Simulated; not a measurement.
Start from `C/C=C\OC` and change one atom or group to get `C/C=C\C[SiH3]`.

PBE0-D4/def2-TZVP geometries, multiplicity 1. Each molecule was computed in one conformer, which needn't be the lowest.

```tsv
property	`C/C=C\OC`
HOMO–LUMO gap (B3LYP/def2-TZVPP) / eV	6.68
HOMO energy (PBE/def2-TZVPP) / eV	-5.01
LUMO energy (ωB97M-V/def2-TZVPP) / eV	2.93
LUMO energy (PBE0/def2-TZVPP) / eV	0.96
size of the dipole moment (ωB97M-V/def2-TZVPP) / D	1.32
HOMO energy (B3LYP/def2-TZVPP) / eV	-5.99
```

Task: Give the same properties after the change, and the shifts. (An estimate is asked.)

Result: The calculation gave: 
```csv
property,`C/C=C\C[SiH3]`,shift
HOMO–LUMO gap (B3LYP/def2-TZVPP) / eV,6.77,0.09
HOMO energy (PBE/def2-TZVPP) / eV,-5.71,-0.70
LUMO energy (ωB97M-V/def2-TZVPP) / eV,2.19,-0.74
LUMO energy (PBE0/def2-TZVPP) / eV,0.41,-0.55
size of the dipole moment (ωB97M-V/def2-TZVPP) / D,0.70,-0.62
HOMO energy (B3LYP/def2-TZVPP) / eV,-6.58,-0.59
```

Dipoles are sizes alone; their direction can turn.

Positive LUMOs are unbound, so they and the gaps depend on the basis.

B3LYP here is the variant with VWN-RPA as its local correlation; programs differ in this.

Wall times of runs on species here (13 to 15 atoms): PBE0-D4/def2-TZVPP single point (2 runs), 0.9 to 3.7 s each; B97M-V/def2-TZVPP single point, 2.5 s; PBE0-D4/def2-TZVP relaxation (2 runs), 8 to 37 s each; PBE0-D4/def2-TZVP vibrational analysis, 59 s. They ran on 4 threads of AMD EPYC 9R45 or Intel Xeon at 2.6 GHz. The hosts were shared with other jobs. The program was a development build.
